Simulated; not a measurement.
Reactions of CH7GaGe, SMILES `[GaH2][CH2][GeH3]`.

Calculated with an electronic-structure code (gas phase, PBE0-D4/def2-TZVP geometries, no zero-point term in ΔE). CBS: MP2 limit from def2 TZ/QZ plus the TZ coupled-cluster correction, frozen cores. This one scheme is used for every species. DFT in def2-TZVPP. Elements past krypton have def2 core potentials. For Ga, Ge, Te outer-core shells are correlated without core-valence functions, which leaves a few kJ/mol of doubt a bond. Scalar relativity is left out up to krypton. Each species was taken in one conformer, which may not be the lowest. Close contacts that the SMILES don't draw, and that count in the energies: Ga···S 2.62 Å in `S[CH2][GaH2]`; Ga···S 2.53 Å in `S[PH][GaH2]`; Ga···N 2.54 Å in `C[CH](N)[GaH2]`.

```
                                                                         reaction  ωB97M-V (kcal/mol)  CCSD(T)/CBS(def2) (kcal/mol)
                   `[GaH2][CH2][GeH3]` + `NC=O` → `O=C[NH][GeH3]` + `[CH3][GaH2]`                -5.1                          -4.4
            `[GaH2][CH2][GeH3]` + `SC[TeH]` → `[GeH3][CH2][TeH]` + `S[CH2][GaH2]`                -0.9                          -1.1
                       `[GaH2][CH2][GeH3]` + `PS` → `S[PH][GaH2]` + `[CH3][GeH3]`               -15.3                         -15.5
       `[GaH2][CH2][GeH3]` + `[AlH2][SiH3]` → `[SiH3][AlH][GeH3]` + `[CH3][GaH2]`                -9.0                          -8.5
               `[GaH2][CH2][GeH3]` + `C1=NC1` → `[GeH3][CH]1C=N1` + `[CH3][GaH2]`                 3.7                           4.3
                  `[GaH2][CH2][GeH3]` + `B1CN1` → `[GaH2][N]1BC1` + `[CH3][GeH3]`               -16.8                         -16.7
              `[GaH2][CH2][GeH3]` + `B[SiH2]C` → `C[SiH2][GaH2]` + `B[CH2][GeH3]`               -15.5                         -13.9
`[GaH2][CH2][GeH3]` + `O[Si](Cl)(Cl)Cl` → `Cl[Si](Cl)(Cl)[GeH3]` + `O[CH2][GaH2]`                48.4                          49.9
             `[GaH2][CH2][GeH3]` + `CNC(C)N` → `C[CH](N)[GaH2]` + `CN[CH2][GeH3]`                17.4                          16.9
                    `[GaH2][CH2][GeH3]` + `CCOC` → `CC[O][GaH2]` + `C[CH2][GeH3]`               -22.0                         -22.4
```

Largest T1 diagnostic: 0.016, for `NC=O`.

Wall-clock times of runs on species here (5 to 15 atoms): PBE0-D4/def2-TZVPP single point (28 runs), 0.3 to 13 s each on 2 to 4 threads; wB97M-V/def2-TZVPP single point (28 runs), 0.9 to 41 s each on 2 to 4 threads; PBE0-D4/def2-TZVP relaxation (28 runs), 1.9 s to 2.5 min each on 2 to 4 threads, plus one NVIDIA H100 GPU for one of the runs; PBE0-D4/def2-TZVP vibrational analysis (26 runs), 7 s to 7.1 min each on 2 to 4 threads, plus one NVIDIA H100 GPU for one of the runs. They ran on various AMD EPYC, Arm Neoverse and Intel Xeon processors (where recorded). Some hosts and some GPUs were shared with other jobs. The program was a development build.
